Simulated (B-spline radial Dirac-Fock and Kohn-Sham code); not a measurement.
These are calculated numbers from a B-spline atomic structure program; the model is Dirac-Fock energy differences between relaxed states, corrected for Breit and QED terms. Free neutral atoms.

**Question.** Order these X-ray lines by photon energy, lowest first.
A. Re Kβ1
B. Fr Kα1
C. Ta Kβ2'
D. Dy Kβ3
E. Ac Kα2
F. Am Kα2

**Answer.** D (51940.5 eV), C (67001.8 eV), A (69300.1 eV), B (86098.9 eV), E (87669.7 eV), F (102019.3 eV).
